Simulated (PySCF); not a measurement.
Several compounds and their computed core spectra got separated.

Computed, not measured: PySCF 2.14.0, delta-SCF UKS SCAN, pcX-2 on the ionised atom, pcseg-1 elsewhere, spin-free X2C. Geometries: PBE0-D3(BJ)/def2-SVP; isolated species, one conformer each.

Line lists (1s up to Mg, 2p3/2 beyond, nothing for Ge; areas count atoms within a level, one atom standing for each set equivalent by bonding):
1. C 1s: 289.97 (area 1), 290.30 (area 1), 290.45 (area 2), 291.13 (area 2) eV; N 1s: 404.44 eV; Si 2p3/2: 106.51 eV
2. C 1s: 289.44 (area 1), 289.99 (area 1), 291.54 (area 1) eV; Si 2p3/2: 106.15 (area 1), 106.38 (area 1) eV
3. C 1s: 290.81 (area 1), 290.87 (area 1), 290.97 (area 1), 290.99 (area 1), 291.03 (area 1), 293.19 (area 1), 293.21 (area 1) eV; O 1s: 537.46 eV; F 1s: 693.47 eV
4. C 1s: 292.04 (area 1), 298.45 (area 1) eV; F 1s: 694.00 eV

Structures:
A. `[GeH3][CH2][SiH2]c1ccncc1`
B. `CC(F)(F)F`
C. `O=Cc1ccccc1F`
D. `CC#[C][GeH2][SiH2][SiH3]`

Q: Match each list to its structure.

A: 
- 1 = A: no other candidate has this set of levels. C 1s: 289.97 sp3 carbon bound to silicon, 290.30 substituted aromatic carbon, 290.45 aromatic CH carbon (×2), 291.13 aromatic CH next to a ring nitrogen (×2); N 1s: 404.44 pyridine-type nitrogen; Si 2p3/2: 106.51 SiH2 silicon.
- 2 = D: no other candidate has this set of levels. C 1s: 289.44 alkyne carbon, 289.99 alkyne carbon, 291.54 propargylic carbon; Si 2p3/2: 106.15 SiH2 silicon, 106.38 SiH3 silicon.
- 3 = C: no other candidate has this set of levels. C 1s: 290.81 aromatic CH carbon, 290.87 aromatic CH carbon, 290.97 aromatic CH carbon, 290.99 substituted aromatic carbon, 291.03 aromatic CH carbon, 293.19 aromatic C–F carbon, 293.21 aldehyde carbon; O 1s: 537.46 aldehyde oxygen; F 1s: 693.47 aryl fluorine.
- 4 = B: no other candidate has this set of levels. C 1s: 292.04 methyl carbon, 298.45 CF3 carbon; F 1s: 694.00 fluorine of a CF3 group (×3).

The 2p values add to the ΔSCF energy of one spin-free hole a correction within the shell (spin–orbit coupling, ligand field). 3 of these hole states are spin-contaminated (⟨S²⟩ up to 0.86, against 0.75; counted from 0.85) and less certain.

Time and hardware: 4 timed runs behind this (inputs of 8 to 20 atoms) took 7.4 s to 3.3 min of wall time each, on one thread of Arm Neoverse V2 (where recorded). Some hosts were shared with other jobs.
